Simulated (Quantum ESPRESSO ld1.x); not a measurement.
Results of a calculation; reference values are marked as such.
Species: No+. Configuration: [Rn] 5f13 6d1 7s1 (not the ground configuration). Level of theory: Dirac Kohn-Sham, PBE, spin-unpolarised, spherical densities, point nucleus; open shells fill j = l - 1/2 first (ld1.x of Quantum ESPRESSO 7.5).

Normalised radial functions P(r) = r R(r) (large component), r in bohr:

r,6p1/2
0.0009257,0.0201
0.001275,0.0260
0.001742,0.0337
0.002398,0.0445
0.003277,0.0587
0.004512,0.0784
0.006164,0.1035
0.008489,0.1352
0.01169,0.1696
0.01597,0.1967
0.02199,0.1990
0.03005,0.1496
0.04138,0.0246
0.05653,-0.1489
0.07785,-0.2737
0.1064,-0.1884
0.1465,0.1365
0.2017,0.3827
0.2756,0.1431
0.3795,-0.4139
0.5184,-0.4859
0.7139,0.2073
0.9753,0.9040
1.343,0.9821
1.835,0.6032
2.527,0.2219
3.48,0.0466
4.754,0.0051
6.547,0.0002
8.944,0.0000

6p1/2: eigenvalue -49.322 eV, 4 radial nodes at r = 0.0434, 0.130, 0.300, 0.661 bohr, <r> = 1.33 bohr, 90 % of the charge inside 1.92 bohr.

The calculation behind this needed 1.2 s on one thread (processor not recorded).
